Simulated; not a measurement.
Task: Method: scalar-relativistic Kohn-Sham, LDA (Slater exchange, Perdew-Wang correlation), spin-polarised, spherical densities, finite nucleus; open shells are filled with parallel spins first (spin-orbit coupling, left out, can overturn this in heavy ions); Fermi nuclear charge, rms radius of each element as measured or else 0.836 A^(1/3) + 0.57 fm; computed with a radial shooting solver on a logarithmic mesh with Libxc functionals. Each species is in its NIST ground configuration. Rank Db4+, Bh4+, Hs4+, Rf4+, Sg4+ by mean radius of the outermost orbital (bohr), largest first.

Result: Db4+ 1.95, Sg4+ 1.88, Bh4+ 1.81, Hs4+ 1.75, Rf4+ 1.42.

Run times: 10 timed runs behind this took 0.48 to 0.53 s of wall time each (median 0.5 s), on one thread (processor not recorded).
